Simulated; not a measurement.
The mean radii <r> (bohr) of the occupied orbitals of an atom or ion are listed with their occupations. Calculated with a radial shooting solver on a logarithmic mesh with Libxc functionals: scalar-relativistic Kohn-Sham, PBE, spin-polarised, spherical densities, point nucleus.

orbital  occ.      <r>
1s          2  0.01455
2s          2  0.06116
2p          6  0.05640
3s          2   0.1578
3p          6   0.1611
3d         10   0.1463
4s          2   0.3438
4p          6   0.3687
4d         10   0.3842
4f         14   0.3877
5s          2   0.7314
5p          6   0.8256
5d         10   0.9957
6s          2    1.674
6p          6    2.096
7s          2    4.738

Name the element and its charge. Open shells, if any, are filled with parallel spins first.

Answer. Z = 88, radium, charge 0: Ra in [Rn] 7s2. The 1s radius gives Z: for a bare nucleus <r> = (2 gamma + 1)/(2Z) with gamma = sqrt(1 - (Z/c)^2), 0.01439 bohr for Z = 88, and screening makes it slightly larger (0.01455 here). The occupations add up to 88, and the charge is Z minus that.

Time and hardware: the calculation behind this needed 0.28 s of wall time on one thread (processor not recorded).
